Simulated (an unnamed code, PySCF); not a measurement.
C2H4ClFOSi, SMILES C(=O)([Si@@H](F)Cl)C. Atoms are numbered in the order given.

```xyz
10

C     -2.1635    -0.5785    -0.3683
C     -1.0152    -0.7193     0.5988
O     -1.1461    -1.0697     1.7539
Si     0.7662    -0.2767     0.0192
F      1.0169    -0.8903    -1.4654
Cl     0.8837     1.7822    -0.1203
H     -2.2115     0.4656    -0.7228
H     -3.1097    -0.8597     0.1154
H     -1.9805    -1.2054    -1.2573
H      1.7971    -0.7916     0.9417
```

Coordinates come from a B3LYP-D3(BJ)/def2-SVP optimisation. The structure was generated by enumeration; whether it is a known compound was not checked. Other conformers were not sampled.

Two levels are set side by side: PBE-D3(BJ)/def2-SVP (unnamed code) and B3LYP-D3(BJ)/def2-SVP (unnamed code). Each level has its own optimised geometry; the coordinates shown are those of the second. Frequencies come from the Hessian of PySCF at each geometry. Differences are taken from unrounded values.

```csv
quantity,B3LYP-D3(BJ)
mean bond length (Å),1.458
bond C1–C2 (Å),1.508
bond C2–O3 (Å),1.214
bond C2–Si4 (Å),1.925
bond Si4–F5 (Å),1.626
bond Si4–Cl6 (Å),2.067
bond C1–H7 (Å),1.104
bond C1–H8 (Å),1.099
bond C1–H9 (Å),1.103
bond Si4–H10 (Å),1.476
highest harmonic wavenumber (cm⁻¹),3149
mean harmonic wavenumber (cm⁻¹),1092
zero-point energy (kcal/mol),37.48
```

Question: What does PBE-D3(BJ) give, and how far is it from B3LYP-D3(BJ)? (The exact figures need the calculation; the answer reports its results.)

Answer: 
| quantity | PBE-D3(BJ) | PBE-D3(BJ) minus B3LYP-D3(BJ) |
|---|---|---|
| mean bond length (Å) | 1.467 | 0.009 |
| bond C1–C2 (Å) | 1.508 | 0.000 |
| bond C2–O3 (Å) | 1.223 | 0.009 |
| bond C2–Si4 (Å) | 1.938 | 0.013 |
| bond Si4–F5 (Å) | 1.639 | 0.013 |
| bond Si4–Cl6 (Å) | 2.074 | 0.007 |
| bond C1–H7 (Å) | 1.112 | 0.008 |
| bond C1–H8 (Å) | 1.107 | 0.008 |
| bond C1–H9 (Å) | 1.111 | 0.008 |
| bond Si4–H10 (Å) | 1.492 | 0.016 |
| highest harmonic wavenumber (cm⁻¹) | 3096 | -54 |
| mean harmonic wavenumber (cm⁻¹) | 1059 | -34 |
| zero-point energy (kcal/mol) | 36.33 | -1.15 |

Exact exchange shortens and stiffens bonds; PBE has none. Differences between two approximate levels are no errors against the true value.
